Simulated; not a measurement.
Values are calculated unless marked as measured or tabulated.
How relativity changes the ionisation of the thorium ion Th2+ ([Rn] 5f1 6d1) to Th3+ ([Rn] 5f1). Spin-unpolarised spherical Kohn-Sham, LDA (Slater exchange, Perdew-Wang correlation), point nucleus unless stated (finite: rms radius 5.7848 fm), a radial shooting solver on a logarithmic mesh with Libxc functionals. A level marked "c x" has the speed of light scaled by that factor and shares open shells by 2j + 1; other Dirac levels either fill j = l - 1/2 first or share by 2j + 1.

level                               E(Th2+) (hartree)  E(Th3+) (hartree)  IE (eV)   HOMO  <r> HOMO (bohr)
non-rel.                                  -24353.3814        -24352.6921   18.758     6d            2.744
scalar-rel.                               -26433.5714        -26432.9196   17.735     5f            1.651
scalar-rel., finite nucleus               -26419.4815        -26418.8297   17.737     5f            1.650
Dirac, 2j+1 shares                        -26522.3503        -26521.6998   17.701  5f7/2            1.683
Dirac, low j first                        -26522.3762        -26521.7132   18.040  5f5/2            1.641
Dirac, 2j+1 shares, finite nucleus        -26508.0050        -26507.3544   17.703  5f7/2            1.682
Dirac, c x 0.85                           -27774.1514        -27773.5136   17.354  5f7/2            1.847
Dirac, c x 2                              -24801.9169        -24801.2377   18.483  6d5/2            2.782

NIST Atomic Spectra Database: 18.32 eV (semi-empirical). The relativistic part of the total energy of Th2+ is -2155 hartree (Dirac, 2j+1 shares, finite nucleus), 8.8 % of the non-relativistic value. Spin polarisation and multiplet splitting of open shells are left out at every level.

Beside tabulated values, note that relativity, absent from the non-relativistic runs, is large for the heavy elements, and spin-unpolarised runs miss the spin-polarisation part of the exchange energy of open shells, and scalar-relativistic runs lack spin-orbit coupling.

Time and hardware: 16 timed runs behind this took 0.14 to 0.26 s of wall time each (median 0.22 s), on one thread (processor not recorded).
